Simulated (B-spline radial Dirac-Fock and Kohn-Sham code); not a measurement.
**No⁺: non-radiative channels of the N6 vacancy**

System: No⁺, 1s2 2s2 2p6 3s2 3p6 3d10 4s2 4p6 4d10 4f14 5s2 5p6 5d10 5f14 6s2 6p6 6d1 (not the ground configuration).

Calculated with a radial atomic solver, using independent-particle radiative and Coulomb Auger rates from relativistic LDA hole-state orbitals, with Dirac-Fock energies. Kinetic energies are configuration averages from the vacuum level; the two-hole energies are estimated from single-hole states.

```
transition  kinetic energy (eV)  width (meV)  share (%)
   N6-O2O5                60.63         36.1        3.6
   N6-O1O6                119.5         77.5        7.8
   N6-O3O4                153.8         42.5        4.3
   N6-O3O5                171.7         29.3        2.9
   N6-O2O6                208.1         73.9        7.4
   N6-O3O6                316.4          110       11.0
   N6-O4O6                448.0         97.8        9.8
   N6-O5O6                462.7          147       14.7
   N6-O6O6                608.7         83.5        8.4
   N6-O6O7                610.6          135       13.5
```

The listed channels hold 83 % of the non-radiative rate. Summed by principal shells, of 0.999 eV in all: NOO 92.6 %, NOP 7.3 %.
